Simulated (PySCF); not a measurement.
Two species compared at the same levels of theory.

First species: C6H16N2Si.
SMILES: `CNN(C1CC1)[SiH](C)C`

Second species: C7H13FSi2.
SMILES: `F[SiH2]C#C[C@H]([SiH3])C1CCC1`

Levels: PBE0/pcSseg-1 for dipole moment, HOMO energy, LUMO energy and HOMO–LUMO gap; GFN2-xTB for rotational constant A and rotational constant C. Geometries: GFN2-xTB. Each species is one conformer at its optimised geometry, gas phase, non-relativistic unless stated; the electronic structure was computed with PySCF and density fitting.

The conformers computed, where there is a choice (atom-mapped SMILES and torsion angles):
- `[CH3:1][NH:2][N:3]([CH:4]1[CH2:5][CH2:6]1)[SiH:7]([CH3:8])[CH3:9]`: C1–N2–N3–C4 64°, N2–N3–C4–C5 61°, N2–N3–Si7–C8 -40°
- `[F:1][SiH2:2][C:3]#[C:4][C@H:5]([SiH3:6])[CH:7]1[CH2:8][CH2:9][CH2:10]1`: C4–C5–C7–C8 -170°

Question: Which of the two has the higher rotational constant A, and by how much?

Answer: The first: 1.594 GHz against 1.358 GHz, a difference of 0.236 GHz.

Question: Which of the two has the higher rotational constant C, and by how much?

Answer: The first: 0.775 GHz against 0.352 GHz, a difference of 0.423 GHz.

Question: Which of the two has the higher LUMO energy, and by how much?

Answer: The first: 1.35 eV against -0.51 eV, a difference of 1.86 eV.

Question: Which of the two has the higher HOMO–LUMO gap, and by how much?

Answer: The first: 7.56 eV against 7.00 eV, a difference of 0.56 eV.

Question: Which has the higher dipole moment?

Answer: The second: 2.76 D against 1.52 D, a difference of 1.24 D.

Question: Which of the two has the higher HOMO energy, and by how much?

Answer: The first: -6.21 eV against -7.51 eV, a difference of 1.30 eV.

On the first: The dipole equals about 5.1 × 10⁻³⁰ C·m (1 D = 3.33564 × 10⁻³⁰ C·m).

On the second: The dipole equals about 9.2 × 10⁻³⁰ C·m (1 D = 3.33564 × 10⁻³⁰ C·m).

Run times: of two timed runs behind this (PBE0/pcSseg-1 NMR shielding; inputs of 23 to 25 atoms), the shorter took 82 s of wall time and the longer 2.3 min, on one thread of Arm Neoverse N1 or Arm Neoverse V1. The hosts were shared with other jobs.
